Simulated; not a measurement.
Reactions of C3H5NO (`CC(O)C#N`).

Calculated with an electronic-structure code (gas phase, PBE0-D4/def2-TZVP geometries, no zero-point term in ΔE). CCSD(T)/CBS adds triple-zeta CCSD(T) − MP2 to the extrapolated MP2 energy (def2 sets, frozen cores). This one scheme is used for every species. DFT in def2-TZVPP. One conformer a species, not always the lowest.

```
                                 reaction  MP2/CBS(def2) (eV)  ωB97X-V (eV)  B2PLYP (eV)  PBE0-D4 (eV)
      `CC(O)C#N` + NH₃ → `CC(N)O` + `C#N`                0.30          0.27         0.29          0.32
      `CC(O)C#N` + H₂O → `N#CO` + ethanol                0.94          0.73         0.74          0.70
      `CC(O)C#N` + CH₄ → `CC(C)C#N` + H₂O               -0.59         -0.41        -0.40         -0.44
`CC(O)C#N` + `FBF` → `N#CB(F)F` + ethanol               -0.33         -0.32        -0.37         -0.33
  `CC(O)C#N` + `C=N` → `C=NC(C)O` + `C#N`                0.08          0.12         0.13          0.15
                  `CC(O)C#N` → `N=CC1CO1`                1.42          1.18         1.36          1.09
```

(1) Give the CCSD(T)/CBS values in the same order. (Best estimate.)

Largest T1 diagnostic: 0.014, for `N#CO`.

Results:

(1) The program gave: 0.26, 0.88, -0.52, -0.36, 0.09, 1.35 eV.

Wall times of runs on species here (3 to 12 atoms): PBE0-D4/def2-TZVPP single point (14 runs), 0.2 to 3.4 s each; PBE0-D4/def2-TZVP vibrational analysis (13 runs), 0.8 s to 3 min each. They ran on 2 to 4 threads of various AMD EPYC, Arm Neoverse and Intel Xeon processors (where recorded). Some hosts were shared, so the times are rough. The program was a development build.
